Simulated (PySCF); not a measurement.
## Levels of Cf⁶¹⁺ from EOM-EA-GCCSD

Reference: closed-shell Cf⁶²⁺, [Kr]; one electron is added. Calculated with PySCF 2.14, two-component X2C-1e with screened spin-orbit coupling, an uncontracted even-tempered set (18 s from 4.9 bohr⁻², ratio 2.6; 16 p from 6.3 bohr⁻², ratio 2.6; 11 d from 6.3 bohr⁻², ratio 2.6; 5 f from 6.5 bohr⁻², ratio 2.8); frozen [Ar] 3d10; the 112 highest virtual spinors dropped; of the others 74 kept and the rest restored at second order. No Breit or QED terms. Binding energies in eV.

```csv
level,Koopmans,second order,EOM-CCSD
4d3/2,3998.3,4000.2,4000.1
4d5/2,3912.8,3914.5,3914.4
```

For comparison, the ionisation energy of Cf⁶¹⁺ is 3998 ± 12 eV (theoretical estimate listed by NIST; NIST Atomic Spectra Database, ionization energies).

The PySCF run behind this took 8.4 s (wall time) on one thread of Arm Neoverse V2. The host was shared, so the time is rough. Work shared with other runs, such as the integrals, isn't counted.
